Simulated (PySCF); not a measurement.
Substituent effects on chemical shifts

Parent skeleton `[CH2:1]1[CH2:2][SiH2:3][O:4][SiH2:5]1`; one hydrogen on atom 3 is replaced by X. Hydrogens on one atom are averaged.

Gas phase, one computed conformer, non-relativistic Hamiltonian, averaged over atoms made equivalent by symmetry, fast rotation or ring inversion. Shieldings: GIAO PBE0/pcSseg-1; PBE0-D3(BJ)/def2-SVP structure; PySCF 2.14.

Shifts are taken against calculated references (same method and geometry level): ¹³C, ²⁹Si, ¹H vs TMS; H2O for ¹⁷O.

Parent (X = H): C1 7.9, C2 7.9, Si3 1.6, O4 31.4, Si5 1.6, H(C1) 0.98, H(C2) 0.98, H(Si3) 5.01, H(Si5) 5.01 ppm. Effects are Δδ = δ(X) − δ(H), positive for deshielding.

Task: Order these by the shift of O4, most shielded first.
A. X = CONMe2
B. X = N=CH2
C. X = OGeH3
D. X = CH2NH2
E. X = B(OH)2

Result: E (-2.1 ppm), D (+5.2 ppm), B (+31.1 ppm), A (+33.9 ppm), C (+43.0 ppm).

Task: Order these by the shift of H(Si3), most shielded first.
A. X = OGeH3
B. X = CH2NH2
C. X = N=CH2

Result: B (-0.26 ppm), C (-0.10 ppm), A (+0.11 ppm).

Unscaled 17O shifts of doubly bonded oxygen tend to come out too high, by tens of ppm or more. Experimental scales use liquid or dissolved standards, which lie at an offset from isolated H2O (liquid H2O: subtract about 36 ppm).

Timing: 6 timed runs behind this (PBE0/pcSseg-1 NMR shielding; inputs of 13 to 23 atoms) needed 18 to 95 s of wall time each (median 40 s), on one thread of various Arm Neoverse processors (where recorded). Some hosts were shared, so the times are rough.
